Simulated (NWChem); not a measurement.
System: C2H2BFO2; SMILES FB1OC=CO1

NWChem input:

```
start job
memory heap 200 mb stack 900 mb global 1100 mb
geometry units angstroms noautoz
  F      0.000000     0.000000    -2.024233
  B      0.000000     0.000000    -0.711114
  O      0.000000     1.133378     0.062302
  C      0.000000     0.670238     1.353587
  C      0.000000    -0.670238     1.353587
  O      0.000000    -1.133378     0.062302
  H      0.000000     1.395720     2.163259
  H      0.000000    -1.395720     2.163259
end
basis spherical
  * library def2-svp
end
dft
  xc xpbe96 cpbe96
  iterations 150
  mulliken
end
task dft energy
```

Geometry: optimised at PBE0/def2-SVP.

Q: What results follow from this input? (PBE/def2-SVP.) Quantities: energy (Ha); highest occupied level (eV); orbital gap (eV); dipole (D).

A: The energy (Ha) is -352.04 and the highest occupied level (eV) is -5.85. The orbital gap (eV) is 5.39 and the dipole (D) is 2.18.
